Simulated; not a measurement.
Q: These are the eigenvalues of the occupied orbitals of an atom or ion with whole-number occupations (hartree). All-electron calculation, scalar-relativistic Kohn-Sham, Slater X-alpha with alpha = 0.671, spin-unpolarised, spherical densities, point nucleus. Program: a radial shooting solver on a logarithmic mesh with Libxc functionals.

orbital  eigenvalue
1s        -4737.165
2s        -900.8172
2p        -736.0535
3s        -230.8291
3p        -185.6046
3d        -149.1132
4s        -60.54408
4p        -45.81025
4d        -31.94484
4f        -17.56025
5s        -14.03071
5p         -9.36582
5d         -4.72932
6s         -2.40559
6p         -1.32483
5f         -0.57543

Which element is it, and in what charge state? The configuration may be excited.

A: Z = 96, curium, charge +2: Cm2+ in [Rn] 5f8. The list shows which subshells hold electrons but not how many an open one holds; the 1s level, -4737.2 hartree, gives Z - s = 97.3 by -(Z - s)^2/2, which with screening and relativity narrows Z to a few neighbours, and the depths of the outer levels then fix element, charge and occupations together.

Run time: the run behind this took 0.26 s (wall time) on one thread (processor not recorded).
